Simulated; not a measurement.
Isoelectronic series with 63 electrons, all held in the configuration [Kr] 4d10 4f14 5s2 5p1, which need not be the ground one along the series. Calculated with a radial shooting solver on a logarithmic mesh with Libxc functionals: scalar-relativistic Kohn-Sham, PBE, spin-unpolarised, spherical densities, finite nucleus; Fermi nuclear charge, rms radius of each element as measured or else 0.836 A^(1/3) + 0.57 fm. Total energies (hartree) and orbital eigenvalues (eV):

| ion | E (hartree) | 5p | 5s | 4f |
|---|---|---|---|---|
| Tl18+ | -20123.9445 | -426.0810 | -491.9772 | -503.9171 |
| Rn23+ | -23337.6578 | -617.0647 | -704.9410 | -763.9116 |
| Pa28+ | -26855.4578 | -839.4101 | -954.6412 | -1068.677 |
| Cm33+ | -30697.4575 | -1093.307 | -1242.801 | -1417.347 |
| Md38+ | -34890.1744 | -1379.158 | -1571.874 | -1809.402 |
| Sg43+ | -39465.9964 | -1697.520 | -1945.057 | -2244.515 |
| Rg48+ | -44465.7893 | -2049.075 | -2366.475 | -2722.465 |
| Lv53+ | -49942.9148 | -2434.613 | -2841.490 | -3243.091 |

Time and hardware: 8 timed runs behind this took 0.16 to 5.4 s of wall time each (median 0.17 s), on one thread of Arm Neoverse N1. The hosts were shared, so the times are rough.
